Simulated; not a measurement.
Here is a job for the program.
Input:
```yaml
crystal:
  periodic: [false, false, false]
  atoms:
    - {symbol: N, position_ang: [-0.00000000, -0.00000000, -0.60547328]}
    - {symbol: N, position_ang: [0.00000000, 0.00000000, 0.60547328]}
basis:
  gaussian:
    orbitals: cc-pVDZ
hamiltonian:
  xc: blyp
total_charge: -1
magnetization: {spin_polarized: true, initial_magnetization: 1}
```

Predict the total energy from the program with BLYP/cc-pVDZ.

-109.4076 Eh

What number of basis functions does BLYP/cc-pVDZ give?

28

Predict the <S^2> from BLYP/cc-pVDZ.

0.751

A gas-phase anion may not be bound at this level; its values then depend on the basis.
